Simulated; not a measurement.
Species: Am I. Configuration: [Rn] 5f7 7s2 (the NIST ground configuration).

Method: scalar-relativistic Kohn-Sham, PBEsol, spin-unpolarised, spherical densities, finite nucleus; Fermi nuclear charge, rms radius 5.9048 fm; computed with a radial shooting solver on a logarithmic mesh with Libxc functionals.

Energy parts (hartree):
part                       energy
total                 -30358.8558
kinetic                36143.4595
electron-nucleus      -77265.6862
Hartree                11256.3713
exchange-correlation    -493.0004

Orbitals (lengths in bohr, moments of r in powers of bohr; <r^-3> diverges for s and p1/2):
orbital	occ.	eigenvalue (hartree)	<r^-3>
1s	2	-4606.897	-
2s	2	-872.1760	-
2p	6	-716.8593	54480
3s	2	-222.4687	-
3p	6	-179.6653	13380
3d	10	-144.2013	1444
4s	2	-57.69806	-
4p	6	-43.72551	3579
4d	10	-30.25214	354.3
4f	14	-16.20006	80.32
5s	2	-12.95046	-
5p	6	-8.55283	880.6
5d	10	-4.08483	71.82
5f	7	-0.09464	7.166
6s	2	-1.86507	-
6p	6	-0.84210	132.8
6d	0	-0.04440	2.897
7s	2	-0.14338	-
7p	0	-0.03354	6.614

The highest occupied level is 5f at -2.575 eV. For comparison, the ionisation energy in NIST's Atomic Spectra Database is 5.974 eV (measured). In exact Kohn-Sham theory the highest level is minus the ionisation energy, but local and semilocal functionals leave it too shallow, through self-interaction and a potential that decays too fast; potentials with the right tail come closer. The density falls to 0.001 e/bohr^3 at r = 5.19 bohr. Summed over all electrons, <r^2> = 95.79 bohr^2, which gives a Langevin (diamagnetic) susceptibility term of -75.9 x 10^-6 cm^3/mol. The electron density at the nucleus is 8.74e+06 e/bohr^3 (large components only).

Beside tabulated values, note that spin-unpolarised runs miss the spin-polarisation part of the exchange energy of open shells, and scalar-relativistic runs lack spin-orbit coupling.

Cost: the run behind this took 0.2 s on one thread (processor not recorded).
